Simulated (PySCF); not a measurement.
CHNO, triplet, geometry from GFN2-xTB (a higher spin typed on purpose: for a closed-shell molecule this is an excited state). Base run: DF-B3LYP/d-aug-cc-pVDZ in PySCF.

Here is a job for PySCF.
```python
from pyscf import gto, scf, dft
import numpy

mol = gto.Mole()
mol.atom = '''
    N    -1.09818464    0.24883739    0.18204870
    C     0.11446458   -0.30354462    0.21455972
    O     1.09913303    0.03243851   -0.41900695
    H    -1.79255916   -0.18010200    0.79035636
'''
mol.basis = 'd-aug-cc-pvdz'
mol.spin = 2
mol.verbose = 4
mol.build()
print('smallest overlap eigenvalue', numpy.linalg.eigvalsh(mol.intor('int1e_ovlp'))[0])

mf = dft.UKS(mol)
mf.xc = 'b3lyp'
mf = mf.density_fit(auxbasis='def2-universal-jkfit')
mf.kernel()
```

Variants of this job, named by their change:

```csv
change,ΔE vs base (mEh),basis functions,orbitals kept,dipole (D),SCF cycles,outcome
base,0.000,109,109,2.56,12,converged
remove_linear_dep_ threshold = 1e-4,-,109,-,-,50,not converged
remove_linear_dep_ threshold = 1e-2,-,109,-,-,50,not converged
remove_linear_dep_ threshold = 1e-8,0.000,109,109,2.56,12,converged
remove_linear_dep_ threshold = 1e-3,-,109,-,-,50,not converged
remove_linear_dep_ threshold = 1e-6,0.000,109,109,2.56,12,converged
cart = on,-3.224,118,118,2.56,12,converged
remove_linear_dep_ threshold = 1e-5,0.000,109,109,2.56,12,converged
```

Open shells are given as the SCF converged; they aren't shown to be the lowest states, and a large step between rows can be another state.
